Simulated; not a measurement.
Reactions of C$_{2}$H$_{6}$ClInSi, SMILES `C=[C]([SiH3])[InH][Cl]`.

Isolated molecules relaxed with PBE0-D4/def2-TZVP; ΔE leaves out vibrations. CBS: MP2 limit from def2 TZ/QZ plus the TZ coupled-cluster correction, frozen cores. This one scheme is used for every species. Functionals use def2-TZVPP. B3LYP here is the variant with VWN-RPA as its local correlation; programs differ in this. Elements past krypton have def2 core potentials. For In outer-core shells are correlated without core-valence functions, which leaves a few kJ/mol of doubt a bond. Each species was taken in one conformer, which may not be the lowest.

```
                                                                                 reaction  r2SCAN-D4 (kJ/mol)  PBE-D4 (kJ/mol)  B3LYP-D4 (kJ/mol)  CCSD(T)/CBS(def2) (kJ/mol)
                         `C=[C]([SiH3])[InH][Cl]` + CH₃OH → `C[O][InH][Cl]` + `C=C[SiH3]`                 -36              -31                -34                         -30
                           `C=[C]([SiH3])[InH][Cl]` + H₂O → `[OH][InH][Cl]` + `C=C[SiH3]`                 -40              -35                -37                         -31
                         `C=[C]([SiH3])[InH][Cl]` + `BO` → `BO[SiH3]` + `C=[CH][InH][Cl]`                 -71              -58                -74                         -72
                         `C=[C]([SiH3])[InH][Cl]` + `BO` → `BOC(=C)[SiH3]` + `[Cl][InH2]`                  60               59                 61                          78
       `C=[C]([SiH3])[InH][Cl]` + `O[BH][AlH2]` → `[AlH2][BH]O[SiH3]` + `C=[CH][InH][Cl]`                 -71              -59                -75                         -72
                            `C=[C]([SiH3])[InH][Cl]` + H–F → `[F][InH][Cl]` + `C=C[SiH3]`                 -70              -62                -67                         -55
                                  `C=[C]([SiH3])[InH][Cl]` → `C=[CH][InH][Cl]` + `[SiH2]`                 262              247                238                         244
                           `C=[C]([SiH3])[InH][Cl]` + HCl → `[Cl][InH][Cl]` + `C=C[SiH3]`                -122             -113               -119                        -113
                    `C=[C]([SiH3])[InH][Cl]` + `C=CC` → `C=C[CH2][InH][Cl]` + `C=C[SiH3]`                   7                7                  8                          11
`C=[C]([SiH3])[InH][Cl]` + `C[CH2][AlH][OH]` → `C[CH2][AlH][O][SiH3]` + `C=[CH][InH][Cl]`                -102              -88               -106                        -101
```

Largest T1 diagnostic: 0.016, for `C[O][InH][Cl]`.

Wall times of runs on species here (2 to 14 atoms): PBE-D4/def2-TZVPP single point (22 runs), 0.2 to 4.5 s each on 2 to 4 threads; PBE0-D4/def2-TZVPP single point (22 runs), 0.15 to 5 s each on 2 to 4 threads; B3LYP-D4/def2-TZVPP single point (22 runs), 0.25 to 11 s each on 2 to 4 threads; CCSD(T)/def2-TZVPP single point (22 runs), 0.25 s to 8.8 min each on 2 to 4 threads, plus one NVIDIA H100 GPU for one of the runs; PBE0-D4/def2-TZVP relaxation (22 runs), 0.65 s to 2.8 min each on 2 to 4 threads; PBE0-D4/def2-TZVP vibrational analysis (20 runs), 0.8 s to 4 min each on 2 to 4 threads. They ran on various AMD EPYC, Arm Neoverse and Intel Xeon processors (where recorded). Some hosts and some GPUs were shared, so the times are rough. The program was a development build.
